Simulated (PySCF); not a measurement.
**Ionisation energy of Md⁶²⁺ by level of theory**

Md⁶²⁺ [Kr] 4d3 [4d3/2^3, M_J = 3/2] → Md⁶³⁺ [Kr] 4d2 [4d3/2^2, M_J = 2], as a difference of total energies. Calculation: PySCF 2.14, in an uncontracted even-tempered set (16 s from 11 bohr⁻², ratio 2.8; 14 p from 15 bohr⁻², ratio 2.8; 9 d from 15 bohr⁻², ratio 2.8; 3 f from 54 bohr⁻², ratio 3); the two-component X2C-1e Hamiltonian. Correlated levels: [Ar] 3d10 frozen; the 90 highest virtual spinors dropped. "Screened" scales the spin-orbit matrix elements by Boettger's factors to mimic the two-electron term; Breit and QED terms are absent.

```tsv
method	ionisation energy (eV)
GHF (spin-free)	4145.2
GMP2 (spin-free)	4144.9
GHF (screened spin-orbit)	4193.4
GMP2 (screened spin-orbit)	4193.9
```

Breit and QED terms and the two-electron picture change are absent.

The spin-free rows relax to the high-spin LS determinant and lack the spin-orbit shift.

The labels give the starting determinants; with spin-orbit coupling the two ends relaxed to ⟨J²⟩ = 3.75, ⟨L²⟩ = 7.69, ⟨S²⟩ = 2.32 and ⟨J²⟩ = 6.00, ⟨L²⟩ = 10.29, ⟨S²⟩ = 1.80.

For comparison: 4194 ± 15 eV (theoretical estimate listed by NIST; NIST Atomic Spectra Database, ionization energies).
